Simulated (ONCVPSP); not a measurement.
## Cutoff test, Cl, ONCV

ONCVPSP 4.0.1 input, shortened (lines: element, Z, core and valence counts, functional; n l f; lmax; l rc ep ncon nbas qcut; lloc lpopt rc5 dvloc0; l nproj debl; icmod fcfact rcfact), PBE, scalar-relativistic:

```
  Cl 17.00    3    2        4      upf
    1    0    2.00
    2    0    2.00
    2    1    6.00
    3    0    1.50
    3    1    5.50
    1
    0    1.20    0.00    4    9    6.60
    1    1.20    0.00    4    7    6.60
    4    2    0.85    3.00
    0    2    2.60
    1    2    2.40
    1    0.35    0.00
```

**Question.** For each optimised wave give the share of its norm inside rc, the residual kinetic energy above qcut (Ha) and the cutoffs (Ha) for errors of 10, 1, 0.1 and 0.01 mHa per electron.

**Answer.**

| wave | norm inside rc | residual KE | 10 mHa | 1 mHa | 0.1 mHa | 0.01 mHa |
| --- | --- | --- | --- | --- | --- | --- |
| 3s | 0.305 | 4.4e-05 | 12.1 | 16.4 | 20.2 | 72.5 |
| s projector 2 | 0.069 | 6.7e-04 | 11.5 | 17.2 | 174.4 | 217.7 |
| 3p | 0.209 | 1.2e-04 | 5.3 | 9.7 | 33.9 | 100.0 |
| p projector 2 | 0.169 | 1.1e-02 | 25.4 | 120.2 | 143.7 | 188.2 |

The occupied waves need 16 Ha and 34 Ha for 1 and 0.1 mHa. The cutoffs count occupied waves only; projector 2 of the p channel, the hardest unoccupied one, needs 120 Ha at the loose tolerance.

Time and hardware: the ONCVPSP run behind this took 2.1 s of wall time on one thread (processor not recorded).
